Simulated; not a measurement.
Relaxation of cis-MnBr2(acac)2 (C10H14Br2MnO4) with UKS PBE-D4/def2-SVP.

```sh
$ dft run in.yaml --threads 2 --pin off --events-out ev --progress --plain --max-ram 22528MiB --backend cuda --devices 0, --max-vram 18GiB
```

```yaml
crystal:
  periodic: [false, false, false]
  atoms:
    - {symbol: Mn, position_ang: [0.954910, 0.011250, 0.958780]}
    - {symbol: Br, position_ang: [0.876240, 0.072640, 3.297490]}
    - {symbol: Br, position_ang: [3.293930, -0.025090, 0.860230]}
    - {symbol: O, position_ang: [-0.975890, 0.006680, 0.888920]}
    - {symbol: C, position_ang: [-1.797500, 0.961310, 0.928520]}
    - {symbol: C, position_ang: [-3.262080, 0.610180, 0.970910]}
    - {symbol: C, position_ang: [-1.430300, 2.313300, 0.942290]}
    - {symbol: C, position_ang: [-0.095590, 2.729620, 0.896120]}
    - {symbol: C, position_ang: [0.217400, 4.201340, 0.896660]}
    - {symbol: O, position_ang: [0.888910, 1.936560, 0.869470]}
    - {symbol: H, position_ang: [-3.824680, 1.227200, 0.274580]}
    - {symbol: H, position_ang: [-3.399740, -0.442460, 0.734850]}
    - {symbol: H, position_ang: [-3.635820, 0.795490, 1.977410]}
    - {symbol: H, position_ang: [-2.206570, 3.059150, 0.976520]}
    - {symbol: H, position_ang: [-0.481480, 4.747120, 0.268680]}
    - {symbol: H, position_ang: [1.237670, 4.359790, 0.555580]}
    - {symbol: H, position_ang: [0.132250, 4.573770, 1.917200]}
    - {symbol: O, position_ang: [0.887030, -1.915290, 0.915590]}
    - {symbol: C, position_ang: [0.928220, -2.719320, -0.059620]}
    - {symbol: C, position_ang: [0.943640, -4.187150, 0.270440]}
    - {symbol: C, position_ang: [0.977520, -2.317890, -1.398690]}
    - {symbol: C, position_ang: [0.941080, -0.970860, -1.782510]}
    - {symbol: C, position_ang: [0.988670, -0.637510, -3.251070]}
    - {symbol: O, position_ang: [0.874810, -0.007130, -0.973210]}
    - {symbol: H, position_ang: [0.329850, -4.749020, -0.428230]}
    - {symbol: H, position_ang: [1.969650, -4.547580, 0.200050]}
    - {symbol: H, position_ang: [0.594290, -4.338180, 1.288940]}
    - {symbol: H, position_ang: [1.030070, -3.071970, -2.165990]}
    - {symbol: H, position_ang: [0.296970, -1.263700, -3.808940]}
    - {symbol: H, position_ang: [1.997070, -0.824520, -3.618040]}
    - {symbol: H, position_ang: [0.749450, 0.412280, -3.402920]}
basis:
  gaussian: {orbitals: def2-SVP}
magnetization: {spin_polarized: true, initial_magnetization: 3}
hamiltonian: {xc: pbe, dispersion: d4}
scf: {lower_state_search: "off"}
output: {orbitals: {seedname: orbitals}}
relax: {f_tol: 0.03, max_steps: 70}
```

Run time 78 s (2 threads of AMD EPYC 7R13 on a shared host and a share (18 GiB) of an NVIDIA H100 80GB HBM3).

Positions (Å) and forces (eV/Å) at steps 1, 2, 3, 4, 5, 6, 7, 8, 9 of 22:

```xyz
31
step=1 energy=-190121.8181 eV
Mn    0.955    0.011    0.959   -0.029    0.001   -0.042
Br    0.876    0.073    3.297   -0.080    0.014    0.266
Br    3.294   -0.025    0.860    0.266   -0.011   -0.077
O    -0.976    0.007    0.889    0.218   -1.235   -0.050
C    -1.798    0.961    0.929   -0.574    0.728    0.004
C    -3.262    0.610    0.971    0.590   -0.135   -0.074
C    -1.430    2.313    0.942    0.154   -0.148    0.033
C    -0.096    2.730    0.896   -0.650    0.319    0.015
C     0.217    4.201    0.897    0.137   -0.586   -0.076
O     0.889    1.937    0.869    1.215   -0.442   -0.057
H    -3.825    1.227    0.275   -0.384    0.389   -0.390
H    -3.400   -0.442    0.735   -0.095   -0.584   -0.127
H    -3.636    0.795    1.977   -0.281    0.112    0.611
H    -2.207    3.059    0.977   -0.544    0.528    0.002
H    -0.481    4.747    0.269   -0.440    0.371   -0.356
H     1.238    4.360    0.556    0.574    0.121   -0.189
H     0.132    4.574    1.917   -0.047    0.274    0.628
O     0.887   -1.915    0.916   -0.072    0.452    1.205
C     0.928   -2.719   -0.060    0.023   -0.324   -0.645
C     0.944   -4.187    0.270   -0.079    0.585    0.125
C     0.978   -2.318   -1.399    0.035    0.152    0.152
C     0.941   -0.971   -1.783    0.019   -0.728   -0.561
C     0.989   -0.638   -3.251   -0.083    0.145    0.593
O     0.875   -0.007   -0.973   -0.073    1.228    0.210
H     0.330   -4.749   -0.428   -0.347   -0.380   -0.439
H     1.970   -4.548    0.200    0.631   -0.266   -0.036
H     0.594   -4.338    1.289   -0.194   -0.117    0.577
H     1.030   -3.072   -2.166    0.013   -0.534   -0.536
H     0.297   -1.264   -3.809   -0.393   -0.400   -0.385
H     1.997   -0.825   -3.618    0.620   -0.116   -0.279
H     0.749    0.412   -3.403   -0.131    0.587   -0.103
31
step=2 energy=-190122.0043 eV
Mn    0.949    0.011    0.953    0.069    0.003    0.061
Br    0.814    0.080    3.313    0.045    0.023    0.012
Br    3.309   -0.032    0.803    0.012   -0.022    0.049
O    -0.992   -0.022    0.881   -0.063   -0.482   -0.054
C    -1.810    0.952    0.925   -0.175    0.356    0.025
C    -3.276    0.592    0.973    0.228   -0.046   -0.050
C    -1.430    2.309    0.947    0.095   -0.072   -0.017
C    -0.085    2.724    0.895   -0.360    0.095    0.009
C     0.244    4.196    0.899    0.038   -0.213   -0.039
O     0.915    1.933    0.858    0.474   -0.164    0.003
H    -3.857    1.225    0.284   -0.128    0.109   -0.090
H    -3.415   -0.470    0.722   -0.017   -0.147   -0.037
H    -3.654    0.765    1.996   -0.086    0.023    0.173
H    -2.213    3.069    0.975   -0.133    0.141    0.010
H    -0.470    4.763    0.281   -0.117    0.124   -0.077
H     1.272    4.353    0.538    0.143    0.022   -0.053
H     0.179    4.572    1.935   -0.001    0.083    0.174
O     0.875   -1.912    0.941   -0.002    0.169    0.470
C     0.927   -2.714   -0.050    0.011   -0.098   -0.359
C     0.947   -4.182    0.297   -0.039    0.211    0.034
C     0.983   -2.313   -1.398   -0.019    0.073    0.093
C     0.938   -0.961   -1.795    0.035   -0.354   -0.171
C     0.990   -0.619   -3.265   -0.054    0.050    0.228
O     0.868    0.021   -0.990   -0.060    0.476   -0.060
H     0.345   -4.765   -0.418   -0.074   -0.126   -0.116
H     1.989   -4.545    0.247    0.174   -0.081    0.002
H     0.577   -4.332    1.322   -0.054   -0.021    0.143
H     1.029   -3.082   -2.173    0.013   -0.142   -0.130
H     0.304   -1.261   -3.841   -0.091   -0.112   -0.128
H     2.015   -0.793   -3.637    0.174   -0.024   -0.086
H     0.735    0.441   -3.418   -0.039    0.147   -0.019
31
step=3 energy=-190122.0359 eV
Mn    0.936    0.010    0.941    0.116    0.003    0.111
Br    0.842    0.104    3.305   -0.059    0.009   -0.017
Br    3.302   -0.058    0.837   -0.018   -0.010   -0.056
O    -1.017   -0.044    0.855   -0.114    0.003    0.039
C    -1.824    0.949    0.916    0.025    0.039    0.002
C    -3.290    0.590    0.965   -0.017    0.021   -0.014
C    -1.428    2.304    0.950    0.037   -0.030   -0.016
C    -0.081    2.716    0.894   -0.078    0.007   -0.001
C     0.262    4.187    0.906   -0.023    0.019   -0.008
O     0.930    1.927    0.848    0.001    0.010   -0.001
H    -3.888    1.248    0.301    0.024   -0.036    0.051
H    -3.432   -0.470    0.680    0.010    0.056    0.010
H    -3.664    0.729    2.003    0.018   -0.020   -0.050
H    -2.211    3.076    0.990    0.041   -0.034   -0.001
H    -0.468    4.778    0.317    0.045   -0.027    0.048
H     1.286    4.339    0.514   -0.052   -0.009    0.015
H     0.233    4.557    1.954    0.019   -0.027   -0.052
O     0.864   -1.908    0.956   -0.002   -0.011    0.000
C     0.927   -2.707   -0.046    0.003   -0.007   -0.077
C     0.956   -4.173    0.314   -0.008   -0.020   -0.023
C     0.987   -2.309   -1.397   -0.017    0.029    0.036
C     0.930   -0.958   -1.808   -0.005   -0.039    0.024
C     0.980   -0.616   -3.279   -0.011   -0.020   -0.017
O     0.844    0.042   -1.013    0.046   -0.004   -0.107
H     0.383   -4.781   -0.416    0.049    0.028    0.046
H     2.010   -4.529    0.301   -0.054    0.027    0.018
H     0.555   -4.319    1.335    0.016    0.009   -0.052
H     1.044   -3.088   -2.171   -0.001    0.034    0.041
H     0.319   -1.283   -3.870    0.050    0.036    0.023
H     2.019   -0.757   -3.649   -0.051    0.020    0.016
H     0.692    0.441   -3.433    0.010   -0.056    0.011
31
step=4 energy=-190122.0420 eV
Mn    0.932    0.010    0.937    0.055    0.001    0.053
Br    0.802    0.113    3.299    0.017    0.001   -0.016
Br    3.295   -0.068    0.801   -0.015   -0.001    0.020
O    -1.027   -0.047    0.858   -0.060    0.054   -0.009
C    -1.828    0.951    0.921    0.032   -0.030   -0.026
C    -3.296    0.597    0.971   -0.034    0.020    0.001
C    -1.428    2.304    0.954    0.023   -0.001   -0.016
C    -0.081    2.714    0.892   -0.019    0.009    0.020
C     0.265    4.183    0.910   -0.022    0.034   -0.008
O     0.931    1.926    0.839   -0.038    0.009   -0.005
H    -3.897    1.267    0.323    0.028   -0.026    0.038
H    -3.441   -0.457    0.669    0.004    0.039    0.007
H    -3.665    0.718    2.013    0.020   -0.019   -0.036
H    -2.207    3.077    0.998    0.030   -0.028   -0.001
H    -0.474    4.785    0.345    0.035   -0.028    0.038
H     1.281    4.335    0.498   -0.040   -0.003    0.010
H     0.263    4.543    1.962    0.017   -0.030   -0.045
O     0.855   -1.906    0.957   -0.004   -0.010   -0.038
C     0.926   -2.705   -0.047    0.017   -0.009   -0.018
C     0.961   -4.169    0.317   -0.005   -0.035   -0.022
C     0.991   -2.308   -1.397   -0.019    0.001    0.022
C     0.934   -0.960   -1.813   -0.021    0.030    0.031
C     0.986   -0.622   -3.284   -0.001   -0.020   -0.033
O     0.849    0.045   -1.023   -0.008   -0.055   -0.057
H     0.413   -4.788   -0.423    0.038    0.030    0.036
H     2.019   -4.514    0.331   -0.046    0.029    0.016
H     0.539   -4.316    1.329    0.011    0.003   -0.041
H     1.052   -3.089   -2.167   -0.002    0.028    0.030
H     0.340   -1.301   -3.878    0.037    0.026    0.027
H     2.028   -0.745   -3.650   -0.037    0.019    0.020
H     0.681    0.429   -3.441    0.007   -0.039    0.004
31
step=5 energy=-190122.0589 eV
Mn    0.944    0.011    0.948   -0.088    0.000   -0.091
Br    0.809    0.116    3.297   -0.003    0.007    0.086
Br    3.295   -0.069    0.816    0.086   -0.006   -0.002
O    -1.013   -0.041    0.846   -0.127    0.036    0.042
C    -1.817    0.955    0.896    0.075   -0.062    0.022
C    -3.283    0.599    0.942   -0.014    0.018   -0.004
C    -1.418    2.308    0.931    0.030    0.036   -0.024
C    -0.072    2.723    0.885    0.095   -0.191   -0.004
C     0.275    4.188    0.912   -0.023    0.082    0.016
O     0.940    1.930    0.842   -0.058    0.071    0.013
H    -3.898    1.342    0.399   -0.015   -0.003    0.008
H    -3.442   -0.411    0.523    0.010   -0.004   -0.024
H    -3.622    0.584    2.000    0.029    0.003    0.003
H    -2.199    3.078    0.965    0.001    0.009    0.001
H    -0.549    4.804    0.506   -0.014    0.052    0.027
H     1.208    4.388    0.352   -0.007   -0.097   -0.026
H     0.457    4.494    1.965   -0.019   -0.017   -0.005
O     0.861   -1.909    0.965    0.015   -0.072   -0.056
C     0.919   -2.713   -0.037   -0.009    0.192    0.091
C     0.963   -4.174    0.326    0.017   -0.081   -0.022
C     0.965   -2.313   -1.388   -0.023   -0.039    0.034
C     0.911   -0.965   -1.802    0.021    0.064    0.073
C     0.956   -0.626   -3.272   -0.004   -0.018   -0.014
O     0.844    0.039   -1.010    0.042   -0.037   -0.125
H     0.575   -4.804   -0.494    0.027   -0.055   -0.013
H     2.018   -4.463    0.524   -0.005    0.021   -0.021
H     0.396   -4.371    1.256   -0.028    0.096   -0.009
H     1.012   -3.091   -2.161    0.001   -0.009    0.003
H     0.416   -1.377   -3.880    0.009    0.003   -0.013
H     2.014   -0.613   -3.610    0.002   -0.001    0.025
H     0.535    0.382   -3.442   -0.023    0.004    0.010
31
step=6 energy=-190122.0747 eV
Mn    0.947    0.011    0.949   -0.048    0.001   -0.039
Br    0.814    0.124    3.305    0.000   -0.010    0.032
Br    3.304   -0.076    0.823    0.034    0.010   -0.002
O    -1.018   -0.046    0.859    0.042   -0.027    0.012
C    -1.816    0.953    0.891   -0.088    0.045   -0.045
C    -3.285    0.599    0.940    0.033    0.007    0.010
C    -1.416    2.307    0.904    0.033   -0.026    0.006
C    -0.069    2.717    0.880   -0.056    0.075   -0.020
C     0.279    4.186    0.914    0.000   -0.028   -0.001
O     0.943    1.928    0.851    0.026   -0.015    0.003
H    -3.919    1.383    0.483    0.017    0.003    0.010
H    -3.456   -0.373    0.440    0.008    0.004   -0.005
H    -3.588    0.487    2.003    0.009   -0.011   -0.005
H    -2.196    3.079    0.916    0.009   -0.003    0.018
H    -0.562    4.822    0.581   -0.004   -0.014    0.011
H     1.172    4.380    0.290    0.000   -0.026   -0.004
H     0.541    4.467    1.956    0.007   -0.026   -0.014
O     0.870   -1.907    0.969    0.005    0.014    0.025
C     0.913   -2.707   -0.034   -0.020   -0.076   -0.054
C     0.964   -4.172    0.331   -0.001    0.028    0.000
C     0.937   -2.312   -1.386    0.006    0.026    0.029
C     0.907   -0.963   -1.802   -0.045   -0.047   -0.085
C     0.954   -0.626   -3.275    0.010   -0.007    0.033
O     0.859    0.044   -1.016    0.014    0.028    0.042
H     0.648   -4.822   -0.506    0.011    0.014   -0.004
H     2.008   -4.435    0.606   -0.014    0.027    0.006
H     0.334   -4.363    1.220   -0.004    0.027   -0.001
H     0.962   -3.093   -2.157    0.018    0.002    0.009
H     0.500   -1.419   -3.899    0.010   -0.003    0.016
H     2.017   -0.515   -3.579   -0.004    0.011    0.008
H     0.452    0.342   -3.457   -0.005   -0.004    0.007
31
step=7 energy=-190122.0151 eV rejected
Mn    0.946    0.012    0.948   -0.021    0.000   -0.009
Br    0.811    0.126    3.310    0.002   -0.006   -0.032
Br    3.309   -0.077    0.823   -0.028    0.006    0.000
O    -1.022   -0.049    0.859    0.114   -0.029   -0.099
C    -1.816    0.952    0.864   -0.146    0.104    0.201
C    -3.285    0.599    0.936   -0.388   -0.081    0.113
C    -1.414    2.306    0.876    0.023   -0.064   -0.053
C    -0.065    2.712    0.859   -0.117    0.218    0.152
C     0.292    4.180    0.907    0.119    0.299    0.108
O     0.947    1.924    0.847    0.061   -0.072   -0.060
H    -3.946    1.457    0.632    0.337   -0.488    0.157
H    -3.482   -0.303    0.296    0.026    0.420    0.315
H    -3.522    0.319    2.007    0.099    0.130   -0.637
H    -2.190    3.081    0.906    0.015   -0.013   -0.035
H    -0.593    4.844    0.718    0.448   -0.313    0.065
H     1.107    4.379    0.162   -0.341    0.003    0.328
H     0.709    4.408    1.932   -0.192   -0.103   -0.566
O     0.868   -1.902    0.972   -0.058    0.070    0.055
C     0.892   -2.701   -0.031    0.147   -0.217   -0.109
C     0.956   -4.165    0.344    0.112   -0.286    0.123
C     0.908   -2.312   -1.384   -0.059    0.066    0.016
C     0.880   -0.964   -1.803    0.218   -0.099   -0.135
C     0.951   -0.628   -3.275    0.108    0.077   -0.395
O     0.862    0.048   -1.021   -0.103    0.023    0.106
H     0.782   -4.842   -0.534    0.056    0.313    0.433
H     1.980   -4.375    0.772   -0.553    0.090   -0.192
H     0.208   -4.363    1.156    0.323   -0.002   -0.330
H     0.948   -3.096   -2.151   -0.034    0.012    0.013
H     0.651   -1.495   -3.926    0.156    0.498    0.332
H     2.022   -0.346   -3.516   -0.643   -0.134    0.104
H     0.307    0.270   -3.484    0.320   -0.424    0.030
31
step=8 energy=-190122.0832 eV
Mn    0.941    0.013    0.945    0.020   -0.056    0.009
Br    0.813    0.106    3.307   -0.006    0.017   -0.012
Br    3.304   -0.057    0.820   -0.010   -0.014   -0.003
O    -1.021   -0.046    0.855   -0.028    0.026   -0.005
C    -1.820    0.953    0.890    0.023   -0.020    0.017
C    -3.286    0.598    0.951   -0.026   -0.008   -0.001
C    -1.418    2.305    0.906   -0.018    0.010    0.001
C    -0.072    2.715    0.874   -0.005    0.005    0.010
C     0.283    4.180    0.899    0.010    0.017    0.003
O     0.940    1.924    0.847   -0.001    0.035   -0.006
H    -3.929    1.412    0.565    0.011   -0.006    0.011
H    -3.473   -0.337    0.390    0.011    0.015    0.003
H    -3.561    0.409    2.011    0.016   -0.006   -0.019
H    -2.196    3.079    0.932   -0.003    0.003   -0.004
H    -0.571    4.826    0.622    0.010   -0.020    0.006
H     1.142    4.369    0.225   -0.016   -0.006    0.005
H     0.612    4.448    1.926    0.006   -0.015   -0.018
O     0.866   -1.903    0.964   -0.008   -0.016   -0.008
C     0.906   -2.705   -0.038    0.029    0.017    0.014
C     0.949   -4.166    0.335   -0.003   -0.020    0.010
C     0.938   -2.312   -1.388    0.002    0.001   -0.019
C     0.908   -0.964   -1.806   -0.012    0.007    0.026
C     0.966   -0.625   -3.275    0.009    0.011   -0.026
O     0.855    0.044   -1.018    0.003   -0.014   -0.027
H     0.690   -4.825   -0.514    0.005    0.018    0.011
H     1.977   -4.414    0.677   -0.019    0.016    0.005
H     0.270   -4.355    1.189    0.006    0.008   -0.016
H     0.976   -3.094   -2.157   -0.004    0.002    0.001
H     0.585   -1.448   -3.909    0.011    0.005    0.010
H     2.025   -0.434   -3.553   -0.020    0.006    0.013
H     0.400    0.305   -3.473    0.003   -0.017    0.012
31
step=9 energy=-190122.0839 eV
Mn    0.937    0.013    0.940    0.043   -0.048    0.036
Br    0.809    0.102    3.304   -0.001    0.019   -0.020
Br    3.303   -0.055    0.815   -0.023   -0.012   -0.001
O    -1.024   -0.045    0.853   -0.031    0.034    0.044
C    -1.824    0.954    0.904    0.059   -0.026   -0.125
C    -3.287    0.598    0.959   -0.153   -0.033    0.072
C    -1.420    2.307    0.915   -0.040    0.028    0.037
C    -0.074    2.715    0.879    0.031   -0.021   -0.059
C     0.289    4.177    0.888    0.066    0.078    0.061
O     0.936    1.922    0.844   -0.010    0.031    0.019
H    -3.937    1.445    0.653    0.085   -0.137    0.053
H    -3.483   -0.292    0.323    0.019    0.125    0.085
H    -3.540    0.317    2.010    0.022    0.033   -0.176
H    -2.197    3.082    0.931    0.004   -0.008    0.031
H    -0.581    4.829    0.675    0.069   -0.038    0.013
H     1.102    4.360    0.155   -0.091    0.002    0.072
H     0.695    4.433    1.895   -0.043   -0.023   -0.136
O     0.864   -1.900    0.960    0.051   -0.006   -0.006
C     0.918   -2.705   -0.040   -0.164    0.024    0.027
C     0.938   -4.162    0.341    0.097   -0.075    0.066
C     0.947   -2.313   -1.391    0.026   -0.010   -0.024
C     0.911   -0.966   -1.810    0.016    0.015    0.059
C     0.974   -0.625   -3.277    0.031    0.024   -0.161
O     0.853    0.042   -1.022    0.000   -0.021   -0.031
H     0.741   -4.827   -0.522    0.013    0.037    0.066
H     1.943   -4.402    0.760   -0.132    0.011   -0.041
H     0.199   -4.344    1.150    0.073    0.007   -0.091
H     0.975   -3.096   -2.159    0.028    0.000   -0.005
H     0.676   -1.481   -3.920    0.053    0.149    0.089
H     2.025   -0.341   -3.527   -0.185   -0.038    0.035
H     0.334    0.259   -3.486    0.085   -0.121    0.011
```
